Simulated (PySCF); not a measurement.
PBE0-D3(BJ)/def2-SVP geometry optimisation, IEF-PCM water with PySCF 2.14 and geomeTRIC: [Cu(CN)5]3-, charge -3, multiplicity 2. Start (model start, shaken):

```
11

Cu    0.0000    0.0045   -0.0041
C    -0.0134   -0.0068    2.0551
N     0.0009    0.0201    3.2276
C    -0.0093    0.0073   -2.0646
N     0.0016   -0.0140   -3.2354
C     2.0804   -0.0202   -0.0069
N     3.2065   -0.0193   -0.0276
C    -1.0385    1.7737    0.0041
N    -1.6152    2.7988   -0.0377
C    -1.0431   -1.7934    0.0017
N    -1.6404   -2.8088   -0.0147
```

```csv
step,E − E(start) / kcal mol⁻¹,largest force / Eh bohr⁻¹
0,0.00,0.11609
1,-3.18,0.00796
2,-3.24,0.00116
3,-3.26,0.00265
4,-3.27,0.00181
5,-3.28,0.00041
```

The optimisation met its thresholds. End point:

```
11

Cu   -0.0173   -0.0081   -0.0051
C    -0.0208   -0.0008    2.0533
N    -0.0188    0.0089    3.2227
C    -0.0210   -0.0083   -2.0638
N    -0.0201   -0.0114   -3.2333
C     2.0802   -0.0222   -0.0083
N     3.2501   -0.0249   -0.0139
C    -1.0322    1.8307   -0.0113
N    -1.5863    2.8610   -0.0281
C    -1.0558   -1.8313   -0.0043
N    -1.6285   -2.8515   -0.0104
```

Metal–donor distances, start → end: C2 2.059 → 2.058 Å, C4 2.061 → 2.059 Å, C6 2.081 → 2.098 Å, C8 2.051 → 2.100 Å, C10 2.079 → 2.098 Å.

No frequencies were computed, so the end point may be a saddle point.

A run of the PBE0-D3(BJ)/def2-SVP geometry optimisation behind this (11 atoms in its input) needed 4.3 min of wall time on one thread of Arm Neoverse V2, with a peak memory of 1.4 GiB. The host was shared with other jobs, which can slow a run.
